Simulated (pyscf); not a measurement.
PySCF, gas phase, ωB97X-D3(BJ)/def2-SVP geometries.

SMILES: C(C)N([SiH2]O)CC
```xyz
20

C     -1.3329     2.0265     0.1229
C     -0.7125     1.1128     1.1817
N      0.0568     0.0098     0.6165
C     -0.6968    -1.1750     0.2283
C     -1.0243    -2.0960     1.4037
Si     1.7326     0.2303     0.2742
O      2.0540     1.3670    -0.9149
H     -2.0086     1.4638    -0.5418
H     -1.9156     2.8386     0.5873
H     -0.5395     2.4751    -0.4951
H     -0.0489     1.7090     1.8329
H     -1.4990     0.7111     1.8454
H     -1.6310    -0.8750    -0.2833
H     -0.1148    -1.7396    -0.5191
H     -1.6180    -2.9642     1.0738
H     -1.6029    -1.5674     2.1780
H     -0.0968    -2.4646     1.8699
H      2.2447    -1.1156    -0.1191
H      2.4427     0.7871     1.4540
H      1.6782     1.1869    -1.7830
```
Charge 0, spin multiplicity 1.

**Question.** What is the homolytic dissociation enthalpy (298 K, ωB97M-D3(BJ)/def2-TZVP) of the N–Si bond of H₃C–CH₂–N(CH₂–CH₃)–SiH₂–OH (SMILES CCN(CC)[SiH2]O), to H₃C–CH₂–N•–CH₂–CH₃ + HO–SiH₂•?

**Answer.** N–Si to H₃C–CH₂–N•–CH₂–CH₃ + HO–SiH₂•: 402.3 kJ/mol. The 7 functionals that were run give +357.6 (PBE) to +404.4 kJ/mol (M06-2X). Other isomers of H₃C–CH₂–N•–CH₂–CH₃, HO–SiH₂• were not searched in full and may lie lower.
